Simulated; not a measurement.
The numbers below are computed, except where a source is named.
Hs2+, configuration [Rn] 5f14 6d(3/2: 4, 5/2: 1) 7s1.

Level of theory: Dirac Kohn-Sham, BLYP, spin-unpolarised, spherical densities, finite nucleus; Fermi nuclear charge, rms radius 5.97 fm (estimated from 0.836 A^(1/3) + 0.57 fm) (a radial shooting solver on a logarithmic mesh with Libxc functionals).

Energy parts (hartree):
total: -42861.9955
kinetic: 58848.6559
electron-nucleus: -116469.2405
Hartree: 15412.4654
exchange-correlation: -653.8762

Orbitals (lengths in bohr, moments of r in powers of bohr; <r^-3> diverges for s and p1/2):
orbital  occ.  eigenvalue (hartree)       <r^4>  <r^-3>
1s1/2       2             -6376.140   7.872e-08       -
2s1/2       2             -1273.121   9.691e-06       -
2p1/2       2             -1238.304   5.155e-06       -
2p3/2       4             -913.6681  0.00001385   64360
3s1/2       2             -337.7960   0.0003470       -
3p1/2       2             -320.9529   0.0002824       -
3p3/2       4             -243.1319   0.0005760   17180
3d3/2       4             -216.6787   0.0003494    3105
3d5/2       6             -202.7742   0.0004207    2133
4s1/2       2             -94.69060    0.006580       -
4p1/2       2             -86.55884    0.006393       -
4p3/2       4             -64.72325     0.01186    4944
4d3/2       4             -52.00750     0.01141   867.8
4d5/2       6             -48.34652     0.01329   575.7
4f5/2       6             -31.61807     0.01129   154.5
4f7/2       8             -30.55816     0.01212   140.9
5s1/2       2             -23.94593     0.09898       -
5p1/2       2             -20.39625      0.1098       -
5p3/2       4             -14.33931      0.2050    1362
5d3/2       4              -9.15934      0.2853   212.3
5d5/2       6              -8.28534      0.3377   137.7
5f5/2       6              -2.31576      0.9683   25.06
5f7/2       8              -2.15070       1.086   22.32
6s1/2       2              -4.48553       1.971       -
6p1/2       2              -3.29216       2.794       -
6p3/2       4              -2.16949       6.319   233.9
6d3/2       4              -0.87374       25.38   20.64
6d5/2       1              -0.79231       32.92   12.49
7s1/2       1              -0.86281       73.51       -

The highest occupied level is 6d5/2 at -21.560 eV. The electron density at the nucleus is 2.461e+07 e/bohr^3. The density falls to 0.001 e/bohr^3 at r = 4.00 bohr. Summed over all electrons, <r^2> = 61.55 bohr^2, which gives a Langevin (diamagnetic) susceptibility term of -48.7 x 10^-6 cm^3/mol.

Time and hardware: the run behind this needed 0.34 s (wall time) on one thread (processor not recorded).
